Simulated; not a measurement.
`[SiH3][SiH]1OC[SiH2]1`. The species carries charge 0 and has multiplicity 1. The structure was optimised at the PBE0-D4/def2-TZVP level.

```xyz
13

Si   -0.356    2.054    1.312
Si   -0.424    0.599   -0.522
O    -1.284   -0.811   -0.211
C    -0.365   -1.910   -0.396
Si    1.256   -0.974   -0.858
H     0.512    3.215    0.966
H     0.222    1.362    2.495
H    -1.709    2.561    1.666
H    -0.965    1.330   -1.706
H    -0.738   -2.569   -1.186
H    -0.299   -2.492    0.528
H     1.790   -1.258   -2.217
H     2.360   -1.107    0.130
```

(1) What is the dipole moment at r2SCAN/def2-TZVPP? (Best estimate.)

(2) And with PBE, B3LYP, ωB97M-V? (Estimate.)

(3) Give the Mulliken charges with r2SCAN, B3LYP, PBE in def2-TZVPP. (Estimate.)

Results:

(1) The program gave: 1.17 D, with components (1.02, -0.46, -0.30) D in this frame, pointing from negative to positive charge.

(2) The calculation gave: PBE 1.10 D, B3LYP 1.26 D, ωB97M-V 1.29 D.

(3) Computed: 
| atom | r2SCAN | B3LYP | PBE |
| --- | --- | --- | --- |
| Si1 | 0.16 | 0.14 | 0.08 |
| Si2 | 0.37 | 0.37 | 0.32 |
| O3 | -0.40 | -0.40 | -0.32 |
| C4 | 0.01 | -0.07 | -0.05 |
| Si5 | 0.14 | 0.14 | 0.07 |
| H6 | -0.06 | -0.06 | -0.04 |
| H7 | -0.06 | -0.06 | -0.04 |
| H8 | -0.06 | -0.05 | -0.04 |
| H9 | -0.10 | -0.09 | -0.08 |
| H10 | 0.07 | 0.10 | 0.09 |
| H11 | 0.06 | 0.10 | 0.09 |
| H12 | -0.06 | -0.06 | -0.05 |
| H13 | -0.06 | -0.05 | -0.04 |

B3LYP here is the variant with VWN-RPA as its local correlation; programs differ in this.

Wall-clock times of runs on this molecule (13 atoms): PBE0-D4/def2-TZVPP single point, 4.8 s; B97M-V/def2-TZVPP single point, 6.5 s; wB97M-V/def2-TZVPP single point, 18 s; PBE0-D4/def2-TZVP relaxation, 49 s; PBE0-D4/def2-TZVP vibrational analysis, 2.5 min. They ran on 4 threads of Arm Neoverse V1 (where recorded). Some hosts were shared with other jobs. The program was a development build.
